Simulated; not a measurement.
Reactions of `[GeH3][O]C[TeH]`.

Gas-phase electronic energies from the program, PBE0-D4/def2-TZVP geometries. CCSD(T)/CBS adds triple-zeta CCSD(T) − MP2 to the extrapolated MP2 energy (def2 sets, frozen cores). This one scheme is used for every species. DFT in def2-TZVPP. Elements past krypton have def2 core potentials. For As, Ge, Te outer-core shells are correlated without core-valence functions, which leaves a few kJ/mol of doubt a bond. Scalar relativity is left out up to krypton. One conformer a species, not always the lowest.

```
                                                             reaction  CCSD(T)/CBS(def2) (eV)
      `[GeH3][O]C[TeH]` + `C[SiH2]O` → `C[SiH2][O][GeH3]` + `OC[TeH]`                   -0.20
               `[GeH3][O]C[TeH]` + `C=N` → `C=NC[TeH]` + `[OH][GeH3]`                       ?
`[GeH3][O]C[TeH]` + `C#[C][GeH3]` → `[GeH3][C]#[C][GeH3]` + `OC[TeH]`                   -0.01
            `[GeH3][O]C[TeH]` + `CC=S` → `S=C[CH2][GeH3]` + `OC[TeH]`                    0.24
                `[GeH3][O]C[TeH]` + `NCS` → `NC[S][GeH3]` + `OC[TeH]`                       ?
                  `[GeH3][O]C[TeH]` + HCl → `ClC[TeH]` + `[OH][GeH3]`                       ?
            `[GeH3][O]C[TeH]` + `CNBF` → `C[N]([GeH3])BF` + `OC[TeH]`                    0.16
         `[GeH3][O]C[TeH]` + `N[AsH2]` → `N[AsH][TeH]` + `C[O][GeH3]`                   -1.03
              `[GeH3][O]C[TeH]` + `OBO` → `OB(O)[TeH]` + `C[O][GeH3]`                   -0.65
              `[GeH3][O]C[TeH]` + `CCC` → `CC(C)[TeH]` + `C[O][GeH3]`                   -0.06
```

Task: Fill in the missing values. (Best estimate.)

Result: Computed: `[GeH3][O]C[TeH]` + `C=N` → `C=NC[TeH]` + `[OH][GeH3]`: -0.45 eV; `[GeH3][O]C[TeH]` + `NCS` → `NC[S][GeH3]` + `OC[TeH]`: -0.39 eV; `[GeH3][O]C[TeH]` + HCl → `ClC[TeH]` + `[OH][GeH3]`: -0.17 eV.

Largest T1 diagnostic: 0.016, for `CC=S`.

Wall-clock times of runs on species here (2 to 12 atoms): PBE0-D4/def2-TZVPP single point (24 runs), 0.2 to 5.5 s each on 2 to 4 threads; PBE0-D4/def2-TZVP relaxation (24 runs), 0.65 to 52 s each on 2 to 4 threads; CCSD(T)/def2-TZVPP single point (24 runs), 0.25 s to 4.6 min each on 2 to 4 threads, plus one NVIDIA H100 GPU for one of the runs; PBE0-D4/def2-TZVP vibrational analysis (21 runs), 1.5 s to 3 min each on 2 to 4 threads. They ran on various AMD EPYC, Arm Neoverse and Intel Xeon processors (where recorded). Some hosts and some GPUs were shared, and the program was a development build.
